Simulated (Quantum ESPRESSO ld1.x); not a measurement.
Md90+, 11 electrons, occupied as [Ne] 3s1.

Method: Dirac Kohn-Sham, relativistic LDA (MacDonald-Vosko exchange, VWN5 correlation), spin-unpolarised, spherical densities, point nucleus; computed with ld1.x of Quantum ESPRESSO 7.5.

Energy parts (hartree):
part                     energy
total                 -23234.71
kinetic                32707.56
electron-nucleus      -57164.73
Hartree                 1351.65
exchange-correlation    -129.20

Orbitals (lengths in bohr, moments of r in powers of bohr; r(max) is where P^2 peaks):
orbital,occ.,eigenvalue (hartree),r(max),<1/r>,<r^4>,small-component weight
1s1/2,2,-5696.6905,0.006784,147.3,1.178e-07,1.59e-01
2s1/2,2,-1379.0614,0.04167,38.54,0.00001436,3.90e-02
2p1/2,2,-1350.2366,0.02883,38.22,7.905e-06,3.89e-02
2p3/2,4,-1120.6121,0.03878,25.72,0.00001726,3.18e-02
3s1/2,1,-564.4973,0.1136,15.03,0.0003935,1.56e-02

The highest occupied level is 3s1/2 at -15360.8 eV. The density falls to 0.001 e/bohr^3 at r = 0.35 bohr.

Run time: the calculation behind this took 0.56 s of wall time on one thread of Intel Xeon at 2.6 GHz. The host was shared, so the time is rough.
